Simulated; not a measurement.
Consider the ligand exchange at the Si–C bond: `[SiH3]C([SiH3])I` + `CCB(O)S` → `CCB(S)O[SiH3]` + `[SiH3]CI`.

Program: an electronic-structure code. Geometries: PBE0-D4/def2-TZVP. ΔE: electronic, gas phase. CBS: MP2 limit from def2 TZ/QZ plus the TZ coupled-cluster correction, frozen cores. def2 core potentials past Kr. For I outer-core shells are correlated without core-valence functions, which leaves a few kJ/mol of doubt a bond. One conformer a species, not always the lowest.

`[SiH3]C([SiH3])I`:

Z-matrix (Å, degrees):
```
Si
C 1 1.878
H 1 1.484 2 109.2
H 1 1.484 2 110.3 3 -121.0
H 1 1.489 2 108.7 3 119.2
Si 2 1.878 1 115.5 3 -57.8
I 2 2.152 1 107.9 3 62.9
H 2 1.092 1 110.1 3 176.9
H 6 1.484 2 110.3 1 178.8
H 6 1.490 2 108.7 1 -61.3
H 6 1.484 2 109.2 1 57.9
```

`CCB(O)S`:

```xyz
12

C     0.046   -1.578   -0.459
C     0.630   -0.265    0.050
B    -0.399    0.912    0.189
O    -1.700    0.704   -0.144
S     0.089    2.570    0.786
H    -0.739   -1.945    0.204
H     0.812   -2.354   -0.534
H    -0.403   -1.454   -1.447
H     1.110   -0.415    1.025
H     1.443    0.069   -0.607
H    -2.276    1.465   -0.036
H     1.388    2.291    0.973
```

`CCB(S)O[SiH3]`:

Z-matrix (Å, degrees):
```
C
C 1 1.523
H 1 1.092 2 111.6
H 1 1.092 2 111.3 3 120.4
H 1 1.092 2 111.2 3 -120.4
B 2 1.572 1 115.0 3 -179.9
H 2 1.098 1 110.3 3 -57.4
H 2 1.098 1 110.4 3 57.4
O 6 1.356 2 120.2 1 0.7
S 6 1.829 2 121.5 1 -179.4
Si 9 1.648 6 139.2 2 179.5
H 10 1.342 6 95.8 2 -0.1
H 11 1.485 9 111.0 6 3.0
H 11 1.482 9 108.0 6 -117.7
H 11 1.482 9 107.8 6 123.5
```

`[SiH3]CI`:

Cartesian coordinates in Å:
```
Si -0.471 0.560 0.619
C 0.655 -0.388 -0.546
I -0.430 -1.996 -1.453
H -1.616 1.118 -0.142
H 0.300 1.674 1.238
H -0.963 -0.348 1.683
H 1.500 -0.846 -0.034
H 1.026 0.225 -1.365
```

```csv
species,CCSD(T)/CBS(def2) energy (Eh)
`[SiH3]C([SiH3])I`,-917.85913
`CCB(O)S`,-578.15903
`CCB(S)O[SiH3]`,-868.47185
`[SiH3]CI`,-627.57596
```

Question: Work out ΔE.

Answer: ΔE = (-868.47185) + (-627.57596) − (-917.85913) − (-578.15903) = -0.02965 Eh = -77.8 kJ/mol.

Largest T1 diagnostic among the species: 0.012.

In def2-TZVPP, CCSD(T) changes the Hartree–Fock value by +27.6 kJ/mol (the triples alone add +4.1 kJ/mol) and MP2 changes it by +29.5 kJ/mol. The D4 term adds +4.4 kJ/mol with B3LYP and +2.0 kJ/mol with PBE0; it sums over pairs of atoms, weighted by their polarisabilities, and B3LYP, whose exchange is more repulsive, gets the larger term. From PBE to PBE0 (25 % exact exchange), in def2-TZVPP and without D4, ΔE moves by −4.3 kJ/mol.

B3LYP here is the variant with VWN-RPA as its local correlation; programs differ in this.

Wall-clock times of runs on species here (8 to 15 atoms): PBE0-D4/def2-TZVPP single point (4 runs), 2 to 3.3 s each on 2 to 4 threads, plus one NVIDIA H100 GPU for one of the runs; PBE0-D4/def2-TZVP relaxation (4 runs), 16 to 24 s each on 2 to 4 threads, plus one NVIDIA H100 GPU for one of the runs; CCSD(T)/def2-TZVPP single point (4 runs), 6 s to 3.2 min each on 2 to 4 threads, plus one NVIDIA H100 GPU for one of the runs; PBE0-D4/def2-TZVP vibrational analysis (2 runs), 89 s to 3 min each on 2 to 4 threads. They ran on various AMD EPYC, Arm Neoverse and Intel Xeon processors. The hosts and some GPUs were shared, so the times are rough. The program was a development build.
